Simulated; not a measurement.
All-electron atom: Rb+ in [Kr]. All-electron calculation, scalar-relativistic Kohn-Sham, r2SCAN, spin-polarised, spherical densities, finite nucleus; meta-GGA in the generalised Kohn-Sham scheme; Fermi nuclear charge, rms radius 4.2036 fm. Program: a radial shooting solver on a logarithmic mesh with Libxc functionals.

Normalised radial functions P(r) = r R(r), r in bohr:

| r | 4s |
|---|---|
| 0.005127 | 0.0930 |
| 0.006676 | 0.1126 |
| 0.008693 | 0.1336 |
| 0.01132 | 0.1540 |
| 0.01474 | 0.1705 |
| 0.01919 | 0.1779 |
| 0.02499 | 0.1690 |
| 0.03254 | 0.1353 |
| 0.04237 | 0.0697 |
| 0.05562 | -0.0324 |
| 0.07242 | -0.1523 |
| 0.09431 | -0.2589 |
| 0.1228 | -0.2992 |
| 0.1599 | -0.2193 |
| 0.2082 | -0.0051 |
| 0.2711 | 0.2744 |
| 0.353 | 0.4637 |
| 0.4597 | 0.4019 |
| 0.6034 | 0.0384 |
| 0.7857 | -0.4535 |
| 1.023 | -0.8407 |
| 1.332 | -0.9377 |
| 1.735 | -0.7495 |
| 2.259 | -0.4413 |
| 2.941 | -0.1878 |
| 3.83 | -0.0535 |
| 4.987 | -0.0092 |

4s: eigenvalue -38.708 eV, 3 radial nodes at r = 0.0515, 0.209, 0.617 bohr, <r> = 1.46 bohr, 90 % of the charge inside 2.16 bohr.

Time and hardware: the run behind this took 0.17 s on one thread (processor not recorded).
